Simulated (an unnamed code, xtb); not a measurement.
C2H8BGa: which of two structures lies lower

Structure I is `CB[CH2][GaH2]`, a singlet and structure II is a singlet given by its coordinates. Both are isolated molecules in the gas phase, relaxed with B3LYP-D3(BJ)/def2-SVP; the shapes shown needn't be the lowest conformers.

I (Å):

```yaml
atoms:
  - { symbol: C, position_ang: [-0.0338, -1.6486, -0.8362] }
  - { symbol: C, position_ang: [0.8666, -0.7756, 1.6006] }
  - { symbol: B, position_ang: [-0.0936, -0.6834, 0.4039] }
  - { symbol: Ga, position_ang: [2.4331, 0.3599, 1.0603] }
  - { symbol: H, position_ang: [0.0229, -1.0830, -1.7841] }
  - { symbol: H, position_ang: [0.7812, -2.3896, -0.8144] }
  - { symbol: H, position_ang: [-0.9932, -2.1982, -0.8940] }
  - { symbol: H, position_ang: [-0.9097, 0.2177, 0.3803] }
  - { symbol: H, position_ang: [1.3188, -1.7712, 1.7494] }
  - { symbol: H, position_ang: [0.5069, -0.3309, 2.5403] }
  - { symbol: H, position_ang: [3.5148, -0.2437, 0.0885] }
  - { symbol: H, position_ang: [2.5778, 1.8116, 1.6504] }
```

II (Å):

```xyz
12

C    -0.0725    0.1681   -0.0559
C    -0.3420    0.1891   -1.5639
B     1.4558   -0.2678    0.2991
Ga    0.6599   -2.1201    1.3575
H     1.6228   -0.4032    1.5601
H     2.3313    0.4632   -0.1138
H     1.7139   -1.4414   -0.1516
H    -1.3573    0.5445   -1.8077
H    -0.2281   -0.8162   -2.0036
H     0.3775    0.8455   -2.0794
H    -0.8714   -0.4487    0.4237
H    -0.2337    1.1686    0.3831
```

Close contacts (Å): C1–C2 1.53, C1–B3 1.63, B3–Ga4 2.28, C1–H11 1.12, C1–H12 1.10, C2–H8 1.10, C2–H9 1.10, C2–H10 1.10, B3–H5 1.28, B3–H6 1.21, B3–H7 1.28, Ga4–H5 1.98, Ga4–H7 1.96.

Q: Which of the two would you expect CCSD(T)/def2-SVP + ΔMP2/def2-TZVPP electronic energies to favour?

A: Structure II; the calculation gives E(II) − E(I) = −4.1 kcal/mol.

How the difference moves with the method:

```csv
level,geometry,E(II) − E(I) (kcal/mol),departure from the last row (kcal/mol),"job, with rough time for the two"
B3LYP-D3(BJ)/def2-SVP,B3LYP-D3(BJ)/def2-SVP,−7.8,−3.7,"optimisation, 98 s"
HF/def2-SVP,B3LYP-D3(BJ)/def2-SVP,+8.1,+12.3,part of the CCSD(T) run
MP2/def2-SVP,B3LYP-D3(BJ)/def2-SVP,−0.2,+3.9,part of the CCSD(T) run
CCSD(T)/def2-SVP,B3LYP-D3(BJ)/def2-SVP,−3.7,+0.4,single point
CCSD(T)/def2-SVP + ΔMP2/def2-TZVPP,B3LYP-D3(BJ)/def2-SVP,−4.1,,"single point, 34 s"
```

HF/def2-SVP puts the two in the other order. MP2/def2-SVP finds them nearly level. The largest departure from CCSD(T)/def2-SVP + ΔMP2/def2-TZVPP is that of HF/def2-SVP, 12.3 kcal/mol. Levels run at GFN2-xTB geometries aren't shown. The last row adds to CCSD(T) the change of the MP2 difference between the two basis sets, here −0.4 kcal/mol.

With harmonic frequencies from B3LYP-D3(BJ)/def2-SVP (ideal gas, rigid rotor, one conformer each, 298.15 K, 1 atm): on the last row, ΔE + ΔZPE = +0.1 kcal/mol. A mode under 50 cm⁻¹ makes harmonic enthalpies and free energies unreliable, so none is given.

The correlated steps freeze 12 core orbitals; the filled d shell of Ga is correlated, in a basis made for valence electrons. Codes used: unnamed code; the last row on 2 threads of Arm Neoverse V2 on a shared host.

Run times (inputs of 12 atoms): wall time, on 2 threads of Arm Neoverse V2. The machines were shared with other jobs. The unnamed code was a development build.
